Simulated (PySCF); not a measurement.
Ionisation energy of Sg(3+) by level of theory

Sg(3+) [Rn] 5f14 6d3 [6d3/2^3, M_J = 3/2] → Sg(4+) [Rn] 5f14 6d2 [6d3/2^2, M_J = 2], as a difference of total energies. Computed with PySCF 2.14 in dyall-v2z, with the two-component X2C-1e Hamiltonian. Correlated levels: [Xe] 4f14 5d10 5f14 frozen; the 228 highest virtual spinors dropped. "Screened" scales the spin-orbit matrix elements by Boettger's factors to mimic the two-electron term; Breit and QED terms are absent.

```tsv
method	ionisation energy (eV)
GHF (spin-free)	34.241
GMP2 (spin-free)	34.712
GHF (screened spin-orbit)	34.293
GMP2 (screened spin-orbit)	34.843
```

How much does correlation contribute at GMP2 (screened spin-orbit)?

34.843 − (34.293) = 0.550 eV, measured against GHF (screened spin-orbit).

The spin-free rows relax to the high-spin LS determinant and lack the spin-orbit shift.

The labels give the starting determinants; with spin-orbit coupling the two ends relaxed to ⟨J²⟩ = 3.77, ⟨L²⟩ = 9.46, ⟨S²⟩ = 3.16 and ⟨J²⟩ = 6.11, ⟨L²⟩ = 11.39, ⟨S²⟩ = 2.40.

For comparison: 35.5 ± 0.5 eV (semi-empirical (NIST evaluation); NIST Atomic Spectra Database, ionization energies).
